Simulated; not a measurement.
`F[SiH2]O[SiH2]F` + HCl → `F[SiH2]Cl` + `O[SiH2]F` at 600 K and 1 bar (ligand exchange at the Si–O bond).

Calculated with an electronic-structure code (gas phase, PBE0-D4/def2-TZVP geometries, no zero-point term in ΔE). CBS: MP2 limit from def2 TZ/QZ plus the TZ coupled-cluster correction, frozen cores. This one scheme is used for every species. Each species was taken in one conformer, which may not be the lowest.

```json
{"species": "`F[SiH2]O[SiH2]F`", "CCSD(T)/CBS energy (Eh)": "-855.55265", "H − E (kJ/mol)": "180.3", "S (J/(mol·K))": "452.2"}
{"species": "HCl", "CCSD(T)/CBS energy (Eh)": "-460.38127", "H − E (kJ/mol)": "35.4", "S (J/(mol·K))": "207.2"}
{"species": "`F[SiH2]Cl`", "CCSD(T)/CBS energy (Eh)": "-849.96195", "H − E (kJ/mol)": "91.1", "S (J/(mol·K))": "329.4"}
{"species": "`O[SiH2]F`", "CCSD(T)/CBS energy (Eh)": "-465.96250", "H − E (kJ/mol)": "127.7", "S (J/(mol·K))": "331.5"}
```

H − E and S are ideal-gas, rigid-rotor, harmonic terms from PBE0-D4/def2-TZVP, for one conformer and one mirror image of each species. 1 Eh = 2625.50 kJ/mol, R = 8.31446 J/(mol·K).

Task: By hand: ΔE, ΔH, ΔS and ΔG.

Result: ΔE = (-849.96195) + (-465.96250) − (-855.55265) − (-460.38127) = 0.00947 Eh = 24.9 kJ/mol. Δ(H − E) = 91.1 + 127.7 − 180.3 − 35.4 = 3.1, so ΔH = 28.0 kJ/mol. ΔS = 329.4 + 331.5 − 452.2 − 207.2 = 1.5 J/(mol·K). ΔG = 28.0 − 600 × (1.5)/1000 = 27.1 kJ/mol.

Task: By hand: the equilibrium constant, and the temperature at which ΔG would vanish if ΔH and ΔS stayed fixed.

Result: log₁₀ K = −ΔG/(RT ln 10) = -2.4. ΔG = 0 at ΔH/ΔS = 18667 K, far beyond where these terms or the molecules hold.

The number of gas molecules stays the same, so ΔS is small and ΔH decides. A doubt of 5 kJ/mol in ΔE shifts log₁₀ K by 0.4 here. Other conformers and mirror images would add mixing entropy, several J/(mol·K) or more a flexible species. Modes under 60 cm⁻¹, often nearly free rotors, make the harmonic entropy too high. These are equilibria of isolated gas molecules and say nothing of rates. Largest T1 diagnostic: 0.012 (customary marks: 0.02 for closed shells, 0.045 for open ones).

Wall times of runs on species here (2 to 9 atoms): PBE0-D4/def2-TZVP relaxation (4 runs), 0.65 to 38 s each; PBE0-D4/def2-TZVP vibrational analysis (4 runs), 1.5 s to 2.6 min each. They ran on 2 to 4 threads of AMD EPYC 7R13 (where recorded). Some hosts were shared, so the times are rough. The program was a development build.
